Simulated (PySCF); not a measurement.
**NQR parameters of `[CH3][InH2-][NH3+]`, CH$_{8}$InN**

Bonds (- single, = double, # triple, : aromatic): C1-In2 2.182 Å, In2-N3 2.409 Å. C1 carries H4, H5, H6; In2 carries H7, H8; N3 carries H9, H10, H11. Formal charges: In2 -1, N3 +1.

Method: field gradients with picture change at PBE0/pcJ-1 (dyall-v2z on In), 2c X2C, spin–orbit coupling included (SNSO), isolated molecule, Gaussian nuclear model, structure from PBE0-D3(BJ)/def2-SVP; PySCF 2.14.0.

Quadrupole moments (barn): 115In 0.77, 14N 0.02044.

Question: Give Vzz, the asymmetry η and eQq/h.

Answer: 
```csv
nucleus,atoms,Vzz (au),η,eQq/h (MHz)
115In,In2,5.059,0.02,915.2
14N,N3,-0.709,0.00,-3.40
```

Question: What do the heavy atoms' gradients become without picture change, and without relativity?

Answer: 
| atoms | with picture change | without | non-relativistic |
| --- | --- | --- | --- |
| In2 | 5.059 | 5.538 | 4.565 |

Vzz in au. Without picture change the untransformed operator acts on decoupled orbitals, whose amplitude near the nucleus is too large.

Time and hardware: of two timed runs behind this (PBE0/pcJ-1 In:dyall-v2z NMR shielding; inputs of 11 atoms), the shorter took 38 s of wall time and the longer 2.1 min, on one thread of Arm Neoverse V2. The hosts were shared with other jobs, which can slow a run.
